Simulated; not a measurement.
All-electron atom: Ra in [Xe] 4f14 5d10 6s1.75 6p6 7s2 6d0.25 (fractional occupations, a model configuration). Method: Dirac Kohn-Sham, revPBE, spin-unpolarised, spherical densities, finite nucleus; open shells are shared between the two j in proportion to 2j + 1; Fermi nuclear charge, rms radius 5.7211 fm; computed with a radial shooting solver on a logarithmic mesh with Libxc functionals.

Spin-orbit splittings of the eigenvalues, e(l+1/2) - e(l-1/2), with zeta = 2 splitting/(2l+1) and mean radii in bohr:

\begin{tabular}{lrrrrr}
shell & occ. & splitting (eV) & zeta (eV) & <r> j=l-1/2 & <r> j=l+1/2 \\ \hline
2p & 6 & 3075 & 2050 & 0.04921 & 0.05890 \\
3p & 6 & 699.9 & 466.6 & 0.1480 & 0.1655 \\
3d & 10 & 145.2 & 58.07 & 0.1431 & 0.1484 \\
4p & 6 & 178.2 & 118.8 & 0.3430 & 0.3785 \\
4d & 10 & 33.10 & 13.24 & 0.3778 & 0.3888 \\
4f & 14 & 8.230 & 2.352 & 0.3850 & 0.3906 \\
5p & 6 & 39.04 & 26.03 & 0.7682 & 0.8492 \\
5d & 10 & 5.554 & 2.222 & 0.9783 & 1.009 \\
6p & 6 & 5.725 & 3.817 & 1.904 & 2.156 \\
6d & 0.25 & 0.2650 & 0.1060 & 3.953 & 4.215 \\
7p & 0 & 0.3878 & 0.2585 & 6.220 & 7.135 \\
\end{tabular}

The run behind this took 0.21 s of wall time on one thread (processor not recorded).
